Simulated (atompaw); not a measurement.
PBE PAW (atompaw) dataset for palladium, scalar-relativistic all-electron reference.

```json
{
  "Element": "Pd",
  "Generator": "atompaw 4.2.0.5",
  "Type": "PAW",
  "Functional": "PBE",
  "Relativity": "scalar-relativistic",
  "Frozen core": "[Ar] 3d10",
  "Valence charge": "18",
  "Reference configuration": "4s2 4p6 4d9 5s0 5p0 (charge +1)",
  "Partial waves": "4s (bound): rc 1.60 bohr; 5s (bound, empty): rc 1.35 bohr; 4p (bound): rc 1.60 bohr; 5p (bound, empty): rc 2.10 bohr; 4d (bound): rc 1.40 bohr; 4d channel at 3.25 Ry: rc 1.40 bohr",
  "Local potential": "troulliermartins scheme with l = 3 at 0 Ry, radius 1.70 bohr",
  "Core correction": "smooth core density matched at 1.95 bohr",
  "Augmentation charge": "besselshape compensation charge, radius 1.85 bohr; PAW radius 2.10 bohr; waves and projectors: custom rrkj vanderbiltortho"
}
```

Does the generator finish with these settings?

No. atompaw 4.2.0.5 stopped with "atompaw: The overlap operator has at least one negative eigenvalue!": the overlap operator built from these waves and projectors is not positive definite.

The atompaw run behind this lasted 1.1 s of wall time on one thread (processor not recorded).
